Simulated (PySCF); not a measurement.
Species: C7H9FGe.
Numbering: `[F:1][CH2:2][c:3]1[cH:4][cH:5][c:6]([GeH3:7])[cH:8][cH:9]1` (hydrogens: H10, H11 on C2; H12 on C4; H13 on C5; H14, H15, H16 on Ge7; H17 on C8; H18 on C9)

All values: PBE0/pcSseg-1 (PySCF, non-relativistic), on one gas-phase PBE0-D3(BJ)/def2-SVP geometry that isn't relaxed in the solvent. The solvent is an IEF-PCM continuum (van der Waals radii × 1.2). The model holds no explicit solvent molecules, cavitation or dispersion. Spin–orbit coupling is left out although an atom past zinc is present.

Gas phase at PBE0/pcSseg-1: HOMO -7.55 eV, LUMO -0.97 eV, dipole 1.62 D.

Q: What does the continuum do to the energy, the frontier levels and the dipole at PBE0/pcSseg-1 in chloroform and acetonitrile?

A: 
| solvent | ε | E(solvent) − E(gas) (kcal/mol) | polarisation term (kcal/mol) | distortion of the solute (kcal/mol) | HOMO (eV) | LUMO (eV) | dipole (D) |
| --- | --- | --- | --- | --- | --- | --- | --- |
| chloroform | 4.711 | -3.27 | -3.56 | 0.29 | -7.49 | -0.89 | 1.87 |
| acetonitrile | 35.69 | -4.63 | -5.24 | 0.61 | -7.50 | -0.90 | 1.98 |

Polarisation term: ½ Σ q·V over the induced surface charges. Distortion: the rise of the solute's own energy as its density leaves the gas-phase optimum. From chloroform to acetonitrile the lowering changes by a factor 1.42, Onsager's factor (ε − 1)/(2ε + 1) by 1.35 and ε itself by 7.6.

Q: Which radius a makes the point-dipole formula ΔE = −[(ε − 1)/(2ε + 1)]·μ²/a³ give the value in acetonitrile, with the gas-phase dipole?

A: μ = 0.637 au and |ΔE| = 0.00738 Eh give a = 1.58 Å; the farthest nucleus lies 4.06 Å from the centroid of the nuclei, so such a sphere wouldn't even hold the nuclei. The formula assumes a rigid point dipole at the centre of a sphere.

Q: Which Hirshfeld charges (PBE0/pcSseg-1) respond most in acetonitrile (means over atoms taken as equivalent)?

A: 
```
      atoms                    environment  gas (e)  solvent (e)  change
         F1                 alkyl fluorine   -0.130       -0.148  -0.018
    H10/H11             methylene hydrogen   +0.045       +0.055  +0.010
    H12/H18              aromatic hydrogen   +0.052       +0.060  +0.008
    H13/H17              aromatic hydrogen   +0.048       +0.055  +0.007
         C6    substituted aromatic carbon   -0.084       -0.090  -0.006
         C3    substituted aromatic carbon   -0.009       -0.015  -0.006
      C5/C8             aromatic CH carbon   -0.049       -0.053  -0.004
      C4/C9             aromatic CH carbon   -0.044       -0.048  -0.004
         C2                 sp3 C–F carbon   +0.024       +0.024   0.000
        Ge7  germanium bonded to C and 3 H   +0.299       +0.299   0.000
H14/H15/H16                  Ge–H hydrogen   -0.069       -0.069   0.000
```

Q: How do the nuclear quadrupole coupling constants eQVzz/h respond in acetonitrile?

A: 
```
    nucleus  Q (barn)  gas (MHz)  solvent (MHz)  η gas  η solvent
73Ge at Ge7    -0.196      -9.12          -9.04   0.18       0.08
```

Time: 75 s wall; peak memory 1.3 GiB. Hardware: one thread, Arm Neoverse N1 (aarch64), shared host with 64 logical CPUs at a one-minute load of 57. This is the whole shielding run at PBE0/pcSseg-1 in acetonitrile, SCF included.

Shape of the structure used: `[F:1][CH2:2][c:3]1[cH:4][cH:5][c:6]([GeH3:7])[cH:8][cH:9]1`: F1–C2–C3–C4 -90°.
